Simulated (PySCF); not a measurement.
Work out the structure from these simulated measurements.

Formula: C8H8F2.

| Item | Value |
| --- | --- |
| Dipole | 2.23 D [CAM-B3LYP/def2-SVPD] |
| Valence photoelectron | vertical ionisation energy: 9.25 eV [ΔSCF CAM-B3LYP/def2-SVPD] |
| Triplet | lowest triplet excitation (Tamm–Dancoff): 4.06 eV [TDA CAM-B3LYP/def2-SVPD] |
| 13C NMR | chemical shifts (computed TMS as zero) by class: 128.0 (1 C), 125.5 (2 C), 123.6 (2 C), 122.7 (1 C), 120.6 (1 C), 45.2 (1 C) ppm [GIAO KT2/pcSseg-1] |
| NMR, other nuclei | isotropic shieldings of nuclei other than C and H, by class: 288 (2 F) ppm [GIAO KT2/pcSseg-1] |
| 1H NMR | chemical shifts (computed TMS as zero) by class: 7.17 (2 H), 7.14 (2 H), 7.13 (1 H), 5.69 (1 H), 2.79 (2 H) ppm [GIAO KT2/pcSseg-1] |
| Rotational structure | rotational constants A, B, C: 3.327, 0.735, 0.640 GHz [PBE0-D3(BJ)/def2-SVP] |

Electronic properties: PySCF, gas phase, density fitting. Levels stand in brackets. Isolated species at its PBE0-D3(BJ)/def2-SVP geometry (one conformer only). NMR classes are plain means over equivalent atoms (diastereotopic ones count apart unless rotation or inversion swaps them), as if these changed places fast.

Problem. Propose a structure and show how it fits.

Solution. Numbering: `[F:1][CH:2]([F:3])[CH2:4][c:5]1[cH:6][cH:7][cH:8][cH:9][cH:10]1`. Its formula, C8H8F2, gives 4 degrees of unsaturation: 1 ring and 3 π bonds in the structure found (Kekulé form). 8 carbons fall into 6 classes; from least to most shielded: substituted aromatic carbon [C5] (128.0 ppm), aromatic CH carbon [C6/C10] (125.5 ppm, 2 C), aromatic CH carbon [C7/C9] (123.6 ppm, 2 C), aromatic CH carbon [C8] (122.7 ppm), CHF2 carbon [C2] (120.6 ppm), benzylic-type carbon [C4] (45.2 ppm). Hydrogen classes from least to most shielded: 2 H on the meta carbons, C7/C9 (7.17 ppm), 2 H on the ortho carbons, C6/C10 (7.14 ppm), 1 H on the para carbon, C8 (7.13 ppm), 1 H on a CHF2 carbon, C2 (5.69 ppm), 2 H on a benzylic-type carbon, C4 (2.79 ppm, a mean of values up to 0.5 ppm apart in this geometry). The other shieldings belong to: 288 ppm, fluorine of a CF2 group [F1/F3]. The first electron is taken from the HOMO, whose largest Löwdin shares are 0.23 on an aromatic CH carbon, 0.22 on the substituted aromatic carbon and 0.12 on each of 2 atoms of one kind (aromatic CH carbon). The optimised geometry has point group C1 and is an asymmetric top. Structure: PhCH2CHF2, `FC(F)CC1=CC=CC=C1`. Computed isomers that give other values at the same levels: `CC(F)(F)c1ccccc1` (rotational constant A: 2.734 GHz; this holds for the one conformer computed); `FC(F)[C@H]1[C@H]2C=C[C@@H]1C=C2` (rotational constant A: 2.501 GHz; this holds for the one conformer computed); `FC(F)C1=CC=CC12CC2` (rotational constant A: 2.024 GHz; this holds for the one conformer computed). The assignments are read from this structure; whether some other isomer fits the data as well wasn't checked.

The values belong to the conformer `[F:1][CH:2]([F:3])[CH2:4][c:5]1[cH:6][cH:7][cH:8][cH:9][cH:10]1`: F1–C2–C4–C5 66°, C2–C4–C5–C6 106°.

Wall-clock times with 18 atoms in the input: KT2/pcSseg-1 NMR shielding, 55 s; PBE0-D3(BJ)/def2-SVP geometry optimisation (4 runs), 2 to 2.9 min each; TDDFT CAM-B3LYP/def2-SVPD, 4.7 min. They ran on one thread of Arm Neoverse N1 or Arm Neoverse V1 (where recorded). This isn't a like-for-like benchmark. Some hosts were shared, so the times are rough.
